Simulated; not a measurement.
Coupled-cluster diagnostics for the cluster Si₄N₄O₂.

Geometry of the singlet (PBE0-D4/def2-SVP):

Cartesian coordinates in Å:
```
Si 0.058 -0.379 -0.176
Si 1.286 2.102 0.904
Si -0.480 -3.219 -1.439
Si -1.606 1.564 0.768
N 1.294 0.604 0.223
N 0.172 -1.868 -0.856
N -1.029 -4.595 -2.038
N -1.591 0.078 0.093
O 2.292 3.160 1.348
O -0.395 2.553 1.172
```

Correlated methods freeze 26 core orbitals. Another isomer (singlet) lies 3.86 eV lower at PBE0-D4/def2-TZVP; other spin states weren't run for this one.

(1) Estimate the CCSD(T) correlation energy, the shares of MP2 and (T), T1 and the reference's ⟨S²⟩ for: charge 0, singlet, own geometry in def2-SVP; and the rough time on 4 threads of Arm Neoverse V1 on a shared host.

## Answers

(1) 
```csv
state,basis,correlation (eV),MP2 share (%),(T) share (%),T1,⟨S²⟩ (pure),wall time,remarks
"charge 0, singlet, own geometry",def2-SVP,-42.285,94.4,8.4,0.056,0.00 (0.00),2.2 min,"flagged by the program, large T1, restricted SCF unstable"
```
Customary marks for T1 are 0.02 (closed shells), 0.045 (open shells) and about 0.05 (3d metals). T1 exceeds 0.02 in 1 of 1 rows and 0.045 in 1; the higher it lies, the less the single-reference result can be trusted.
